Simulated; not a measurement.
Basis sets compared for Yb(CH2SiH3)3 (C3H15Si3Yb). Total charge 0; doublet. Geometry r2SCAN-D4/def2-SVP. The program on 4 threads of Arm Neoverse V1 on a shared host; times are rough, and most runs start from earlier orbitals.

```xyz
22

Yb    0.4190   -0.0204   -0.3555
C    -0.8354    1.4931   -1.7062
Si   -0.5626    2.8294   -0.4736
H    -0.5314    1.7385   -2.7365
H    -1.8579    1.0744   -1.6982
H     0.1416    2.0945    0.7016
H     0.4595    3.8352   -0.8931
H    -1.7132    3.5017    0.1976
C     2.4770   -0.8754    0.5011
Si    2.6819   -1.9141   -0.9987
H     3.3021   -0.1696    0.6929
H     2.2429   -1.4421    1.4189
H     2.6459   -3.4012   -0.8704
H     1.3938   -1.6205   -1.8236
H     3.7676   -1.4923   -1.9334
C    -1.2434   -1.3128    0.6276
Si   -2.2968   -0.3590    1.8217
H    -1.8918   -1.7156   -0.1784
H    -0.7917   -2.1817    1.1485
H    -1.4584    0.1928    2.9427
H    -2.9108    0.8346    1.1389
H    -3.4379   -1.0896    2.4763
```

In the def2 sets Yb takes a core potential; there is no spin–orbit coupling. With an open 4f shell the SCF may have ended on a state above the lowest. No other spin state of charge 0 was run.

```
           level  functions  energy (Eh)  HOMO (eV)  LUMO (eV)  wall time
 PBE-D4/def2-SVP        252   -2150.3313      -4.85      -4.69       41 s
PBE0-D4/def2-SVP        252   -2150.0693      -6.36      -3.56       92 s
```

Problem. Estimate the rows for PBE-D4/def2-TZVP (with forces), PBE0-D4/def2-TZVP.

Solution. 
```tsv
level	functions	energy (Eh)	HOMO (eV)	LUMO (eV)	wall time
PBE-D4/def2-TZVP (with forces)	390	-2150.8585	-4.96	-4.79	71 s
PBE0-D4/def2-TZVP	390	-2150.5837	-6.37	-3.43	2.5 min
```
